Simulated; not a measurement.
The numbers below are computed, except where a source is named.
Q: The mean radii <r> (bohr) of the occupied orbitals of an atom or ion are listed with their occupations. Level of theory: scalar-relativistic Kohn-Sham, PBEsol, spin-unpolarised, spherical densities, finite nucleus; Fermi nuclear charge, rms radius of each element as measured or else 0.836 A^(1/3) + 0.57 fm (a radial shooting solver on a logarithmic mesh with Libxc functionals).

orbital  occ.      <r>
1s          2  0.01434
2s          2  0.06023
2p          6  0.05563
3s          2   0.1553
3p          6   0.1588
3d         10   0.1442
4s          2   0.3379
4p          6   0.3626
4d         10   0.3774
4f         14   0.3787
5s          2   0.7140
5p          6   0.8041
5d         10   0.9577
6s          2    1.573
6p          4    1.907
7s          2    3.702
6d          2    2.856

Name the element and its charge.

A: Z = 89, actinium, charge +1: Ac+ in [Hg] 6p4 7s2 6d2. The 1s radius gives Z: for a bare nucleus <r> = (2 gamma + 1)/(2Z) with gamma = sqrt(1 - (Z/c)^2), 0.01416 bohr for Z = 89, and screening makes it slightly larger (0.01434 here). The occupations add up to 88, and the charge is Z minus that.

The calculation behind this took 0.23 s of wall time on one thread (processor not recorded).
